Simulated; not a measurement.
Ionisation ladder of neptunium, from Np66+ to Np87+. Each ion is in the ground configuration listed by NIST, and IE = E(next ion) - E(this ion). All-electron calculation, Dirac Kohn-Sham, exchange-only PBE, spin-unpolarised, spherical densities, finite nucleus; open shells fill j = l - 1/2 first; Fermi nuclear charge, rms radius 5.7436 fm. Program: a radial shooting solver on a logarithmic mesh with Libxc functionals.

Np66+: configuration [Ar] 3d9; E (hartree) -24774.7676; IE, Delta-SCF (eV) 7781.9; <r> HOMO (bohr) 0.133; IE, NIST (eV) 7770; kind theory; error (eV) +11.9
Np67+: configuration [Ar] 3d8; E (hartree) -24488.7899; IE, Delta-SCF (eV) 7956.7; <r> HOMO (bohr) 0.132; IE, NIST (eV) 7950; kind theory; error (eV) +6.7
Np68+: configuration [Ar] 3d7; E (hartree) -24196.3872; IE, Delta-SCF (eV) 8132.9; <r> HOMO (bohr) 0.131; IE, NIST (eV) 8130; kind theory; error (eV) +2.9
Np69+: configuration [Ar] 3d6; E (hartree) -23897.5080; IE, Delta-SCF (eV) 8310.5; <r> HOMO (bohr) 0.131; IE, NIST (eV) 8310; kind theory; error (eV) +0.5
Np70+: configuration [Ar] 3d5; E (hartree) -23592.1014; IE, Delta-SCF (eV) 8489.5; <r> HOMO (bohr) 0.130; IE, NIST (eV) 8480; kind theory; error (eV) +9.5
Np71+: configuration [Ar] 3d4; E (hartree) -23280.1176; IE, Delta-SCF (eV) 8894.7; <r> HOMO (bohr) 0.124; IE, NIST (eV) 8890; kind theory; error (eV) +4.7
Np72+: configuration [Ar] 3d3; E (hartree) -22953.2451; IE, Delta-SCF (eV) 9082.8; <r> HOMO (bohr) 0.124; IE, NIST (eV) 9070; kind theory; error (eV) +12.8
Np73+: configuration [Ar] 3d2; E (hartree) -22619.4567; IE, Delta-SCF (eV) 9272.4; <r> HOMO (bohr) 0.123; IE, NIST (eV) 9270; kind theory; error (eV) +2.4
Np74+: configuration [Ar] 3d1; E (hartree) -22278.7025; IE, Delta-SCF (eV) 9463.2; <r> HOMO (bohr) 0.122; IE, NIST (eV) 9450; kind theory; error (eV) +13.2
Np75+: configuration [Ar]; E (hartree) -21930.9349; IE, Delta-SCF (eV) 9986.9; <r> HOMO (bohr) 0.143; IE, NIST (eV) 9970; kind theory; error (eV) +16.9
Np76+: configuration [Ne] 3s2 3p5; E (hartree) -21563.9245; IE, Delta-SCF (eV) 10150.1; <r> HOMO (bohr) 0.142; IE, NIST (eV) 10130; kind theory; error (eV) +20.1
Np77+: configuration [Ne] 3s2 3p4; E (hartree) -21190.9168; IE, Delta-SCF (eV) 10313.6; <r> HOMO (bohr) 0.142; IE, NIST (eV) 10300; kind theory; error (eV) +13.6
Np78+: configuration [Ne] 3s2 3p3; E (hartree) -20811.9008; IE, Delta-SCF (eV) 10477.2; <r> HOMO (bohr) 0.141; IE, NIST (eV) 10470; kind theory; error (eV) +7.2
Np79+: configuration [Ne] 3s2 3p2; E (hartree) -20426.8726; IE, Delta-SCF (eV) 11779.1; <r> HOMO (bohr) 0.126; IE, NIST (eV) 11730; kind theory; error (eV) +49.1
Np80+: configuration [Ne] 3s2 3p1; E (hartree) -19993.9981; IE, Delta-SCF (eV) 11963.3; <r> HOMO (bohr) 0.125; IE, NIST (eV) 11930; kind theory; error (eV) +33.3
Np81+: configuration [Ne] 3s2; E (hartree) -19554.3555; IE, Delta-SCF (eV) 12366.5; <r> HOMO (bohr) 0.134; IE, NIST (eV) 12320; kind theory; error (eV) +46.5
Np82+: configuration [Ne] 3s1; E (hartree) -19099.8950; IE, Delta-SCF (eV) 12535.1; <r> HOMO (bohr) 0.134; IE, NIST (eV) 12500; kind theory; error (eV) +35.1
Np83+: configuration [Ne]; E (hartree) -18639.2388; IE, Delta-SCF (eV) 25928; <r> HOMO (bohr) 0.0542; IE, NIST (eV) 25870; kind theory; error (eV) +58.2
Np84+: configuration [He] 2s2 2p5; E (hartree) -17686.3944; IE, Delta-SCF (eV) 26364; <r> HOMO (bohr) 0.0539; IE, NIST (eV) 26300; kind theory; error (eV) +63.5
Np85+: configuration [He] 2s2 2p4; E (hartree) -16717.5528; IE, Delta-SCF (eV) 26800; <r> HOMO (bohr) 0.0537; IE, NIST (eV) 26770; kind theory; error (eV) +30.2
Np86+: configuration [He] 2s2 2p3; E (hartree) -15732.6645; IE, Delta-SCF (eV) 27238; <r> HOMO (bohr) 0.0534; IE, NIST (eV) 27210; kind theory; error (eV) +27.6
Np87+: configuration [He] 2s2 2p2; E (hartree) -14731.7015; IE, Delta-SCF (eV) 32069; <r> HOMO (bohr) 0.0435; IE, NIST (eV) 31910; kind theory; error (eV) +158.8

Reference values: NIST Atomic Spectra Database (exp. = measured, semi-emp. = semi-empirical, theory = theoretical value adopted there). The ionisation energy per charge of the ion left behind rises most, in proportion, at Np83+ ([Ne]), from 151.03 to 308.67 eV. Spin polarisation and multiplet splitting are left out, so open shells lie too high by an amount that depends on their filling.

Beside tabulated values, note that spin-unpolarised runs miss the spin-polarisation part of the exchange energy of open shells.

Time and hardware: 23 timed runs behind this took 0.02 to 0.06 s of wall time each (median 0.04 s), on one thread (processor not recorded).
